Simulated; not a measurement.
Species: Cf95+. Configuration: [He] 2s1.

Calculated with a radial shooting solver on a logarithmic mesh with Libxc functionals: Dirac Kohn-Sham, PBE, spin-unpolarised, spherical densities, point nucleus.

Energy parts (eV):
| part | energy |
|---|---|
| total | -344137.17 |
| kinetic | 495727.94 |
| electron-nucleus | -843373.83 |
| Hartree | 6024.00 |
| exchange-correlation | -2515.27 |

Orbitals (lengths in bohr, moments of r in powers of bohr):
| orbital | occ. | eigenvalue (eV) | <r^2> | small-component weight |
|---|---|---|---|---|
| 1s1/2 | 2 | -150195.1 | 0.0002149 | 1.49e-01 |
| 2s1/2 | 1 | -38389.46 | 0.002926 | 3.81e-02 |

The highest occupied level is 2s1/2 at -38389 eV. For comparison, the ionisation energy in NIST's Atomic Spectra Database is 38444 eV (theoretical). In exact Kohn-Sham theory the highest level is minus the ionisation energy, but local and semilocal functionals leave it too shallow, through self-interaction and a potential that decays too fast; potentials with the right tail come closer. The density falls to 0.001 e/bohr^3 at r = 0.20 bohr.

Beside tabulated values, note that spin-unpolarised runs miss the spin-polarisation part of the exchange energy of open shells.

Timing: the run behind this took 0.02 s of wall time on one thread (processor not recorded).
